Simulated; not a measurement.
Telling isomers of CH7AlGe apart by their spectra

These gas-phase data were calculated for one isomer of CH7AlGe at PBE0-D3(BJ)/def2-SVP (harmonic, unscaled wavenumbers; equilibrium rotational constants with average atomic masses):

| Item | Value |
| --- | --- |
| rotational constants | 17.38, 2.009, 1.918 GHz |
| all wavenumbers above 1500 cm⁻¹ | 3144, 3068, 2145, 2144, 2143, 1930, 1926 |

Candidates:

(1) `[AlH2][CH2][GeH3]`, a singlet
(2) `[CH3][GeH2][AlH2]`, a singlet

Question: Which candidate do the data belong to?

Answer: Candidate (1). 2 modes lie between 2750 and 3290 cm⁻¹, one for each C–H bond, while (2) has 3.

The same quantities for all candidates:

|  | rotational constants (GHz) | wavenumbers above 1500 cm⁻¹ | E above the lowest, PBE0-D3(BJ)/def2-SVP (kcal/mol) |
| --- | --- | --- | --- |
| (1) | 17.38, 2.009, 1.918 | 3144, 3068, 2145, 2144, 2143, 1930, 1926 | 4.2 |
| (2) | 10.85, 2.736, 2.277 | 3183, 3181, 3069, 2102, 2101, 1920, 1908 | 0.0 |

Harmonic stretches to hydrogen usually lie a few per cent above observed fundamentals. Each candidate is one conformer. Programs: an electronic-structure code.

Time and hardware: 4 timed runs behind this (inputs of 10 atoms) needed 80 s to 2.7 min of wall time each, on 2 threads of Arm Neoverse N1. Launch command: `dft run input.yaml --threads 2 --pin off --max-ram 4350MiB --events-out events.jsonl --progress --plain --runs-dir runs`. The hosts were shared, so the times are rough. The program was a development build.
